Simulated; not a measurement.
A set of 12 reactions (group exchange), with CCSD(T)/CBS values in kJ/mol:

| reaction | ΔE |
| --- | --- |
| `C/C(Cl)=[CH]\[AlH2]` + `FCCl` → `F[CH2][AlH2]` + `C/C(Cl)=C\Cl` | 50.8 |
| `O[SiH2][SiH2][ZnH]` + `CCCl` → `C[CH](Cl)[ZnH]` + `O[SiH2][SiH3]` | 56.3 |
| `O=C[SiH2]CS` + `F[CH2][InH2]` → `O=C[SiH2][CH2][InH2]` + `FCS` | -50.1 |
| `B[CH2][AlH][OH]` + `O1[SiH2]P1` → `B[SiH]1OP1` + `[CH3][AlH][OH]` | 43.7 |
| `O[Si]O[SiH3]` + `OC(O)=S` → `O[Si]O` + `OC(=S)O[SiH3]` | 0.8 |
| `BC1OC1=C` + `[CH3][GeH2][CH3]` → `B[CH2][GeH2][CH3]` + `C=C1CO1` | -8.3 |
| `C=[C]([AlH2])[SnH3]` + `BO` → `C=[C]([AlH2])BO` + `[SnH4]` | -23.0 |
| `[BH2][GeH]([CH3])[CH3]` + `CN[SiH3]` → `BCN[SiH3]` + `[CH3][GeH2][CH3]` | -17.4 |
| `CC1=CC1C` + `[SnH4]` → `CC1=C[CH]1[SnH3]` + CH₄ | -21.8 |
| `N=C(O)[NH][AlH2]` + `CBCC` → `CB[CH2][AlH2]` + `CNC(=N)O` | 95.6 |
| `N[Si](N)(O)Cl` + `C=C` → `C=C[Si](N)(N)Cl` + H₂O | 104.9 |
| `FCOB[SiH2]S` + `CO[SiH3]` → `[SiH3]OC[SiH2]S` + `BOCF` | -12.9 |

Gas-phase electronic energies from the program, PBE0-D4/def2-TZVP geometries. CBS: MP2 limit from def2 TZ/QZ plus the TZ coupled-cluster correction, frozen cores. This one scheme is used for every species. Double bonds are as drawn, so ΔE can hold a change between cis and trans. Functionals use def2-TZVPP. B3LYP here is the variant with VWN-RPA as its local correlation; programs differ in this. Elements past krypton have def2 core potentials. For Ge, In, Sn outer-core shells are correlated without core-valence functions, which leaves a few kJ/mol of doubt a bond. Scalar relativity is left out up to krypton. One conformer a species, not always the lowest.

(1) Give the mean, mean absolute and largest difference (level minus CCSD(T)/CBS, kJ/mol) for: PBE-D4, r2SCAN-D4, B3LYP-D4, ωB97X-V, B2PLYP, PBE, B3LYP, SCS-MP2/def2-TZVPP, CCSD/def2-TZVPP, CCSD(T)/def2-TZVPP, HF/def2-QZVPP, MP2/def2-QZVPP, HF/CBS(def2), MP2/CBS(def2). (Best estimate.)

The largest T1 diagnostic in the set is 0.021, for `B[SiH]1OP1` (customary mark 0.02).

CCSD(T)/CBS is a level of theory with its own doubt, and the functionals carry their triple-zeta basis error, so these figures describe this set and don't rank the functionals.

## Answers

(1) Computed: 
```tsv
level	mean	mean absolute	largest
PBE-D4	-2.0	6.7	-14.5
r2SCAN-D4	-0.4	5.0	-14.2
B3LYP-D4	0.3	4.5	-9.8
ωB97X-V	0.9	4.3	11.9
B2PLYP	1.2	3.6	9.2
PBE	-1.2	7.0	-13.9
B3LYP	1.7	6.7	-13.1
SCS-MP2/def2-TZVPP	1.2	3.0	7.2
CCSD/def2-TZVPP	1.9	2.9	9.2
CCSD(T)/def2-TZVPP	0.8	1.7	6.1
HF/def2-QZVPP	6.7	10.0	25.5
MP2/def2-QZVPP	-0.8	3.1	7.1
HF/CBS(def2)	6.7	10.0	25.6
MP2/CBS(def2)	-1.1	3.4	6.9
```

Wall-clock times of runs on species here (3 to 13 atoms): PBE-D4/def2-TZVPP single point (46 runs), 0.25 to 4.6 s each on 2 to 4 threads, plus one NVIDIA H100 GPU for 4 of the runs; r2SCAN-D4/def2-TZVPP single point (46 runs), 0.45 to 8.5 s each on 2 to 4 threads, plus one NVIDIA H100 GPU for 4 of the runs; MP2/def2-QZVPP single point (35 runs), 3.8 to 54 s each on 2 to 4 threads, plus one NVIDIA H100 GPU for 4 of the runs; PBE0-D4/def2-TZVP vibrational analysis (31 runs), 0.8 s to 4.9 min each on 2 to 4 threads. They ran on various AMD EPYC, Arm Neoverse and Intel Xeon processors (where recorded). Some hosts and some GPUs were shared, and the program was a development build.
